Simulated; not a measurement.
A geometry optimisation was started from the structure below. NiH2, multiplicity 3.

```xyz
3

Ni    -0.0372     0.0113    -0.2898
H      1.5121    -0.0097     0.1667
H     -1.4749    -0.0016     0.1232
```
Charge 0, spin multiplicity 3.

Task: Where does a relaxation with B3LYP (VWN5)/def2-TZVP, unrestricted as run take it?

Result: After 4 energy evaluations the energy has fallen by 2.56 kcal/mol and the intended bonds are there, in a shape that is bent, 131°. The end point (C2v): minimum.

Final geometry:
```xyz
3

Ni     0.0034     0.0165    -0.4266
H      1.3993    -0.0117     0.2241
H     -1.4027    -0.0048     0.2026
```

At this level the state lies 1.15 kcal/mol above the end found at multiplicity 1. At the end point <S²> = 2.01. Bonds are judged by distance (1.2 times the sum of covalent radii, 1.32 for bridging hydrogen, 1.5 where pieces are held stiffly; atoms across a flat four-ring of two O, N, S or halogen bridges, and doubly bridged s-block atoms, are not joined).
